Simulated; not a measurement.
Coupled-cluster diagnostics for Cu(NH3)(NCS) (CH3CuN2S).

Geometry of the singlet (PBE-D4/def2-SVP):

Cartesian coordinates in Å:
```
Cu 0.0455 -0.0217 0.0359
N 1.4353 -0.6998 1.1800
H 1.4022 -1.7267 1.2745
H 1.3789 -0.3186 2.1372
H 2.3792 -0.4709 0.8319
N -1.2451 0.6079 -1.0264
C -2.1156 1.0314 -1.7394
S -3.2804 1.5983 -2.6939
```

Correlated methods freeze 17 core orbitals.

(1) Estimate the CCSD(T) correlation energy, the shares of MP2 and (T), T1 and the reference's ⟨S²⟩ for: charge 0, singlet, own geometry in def2-TZVP; and the rough time on 2 threads of AMD EPYC 7R13 on a shared host and a share (18 GiB) of an NVIDIA H100 80GB HBM3.

Results:

(1) 
| state | basis | correlation (eV) | MP2 share (%) | (T) share (%) | T1 | ⟨S²⟩ (pure) | wall time |
| --- | --- | --- | --- | --- | --- | --- | --- |
| charge 0, singlet, own geometry | def2-TZVP | -32.565 | 99.6 | 4.6 | 0.023 | 0.00 (0.00) | 16 s |
Customary marks for T1 are 0.02 (closed shells), 0.045 (open shells) and about 0.05 (3d metals). T1 exceeds 0.02 in 1 of 1 rows and 0.045 in 0; the higher it lies, the less the single-reference result can be trusted.
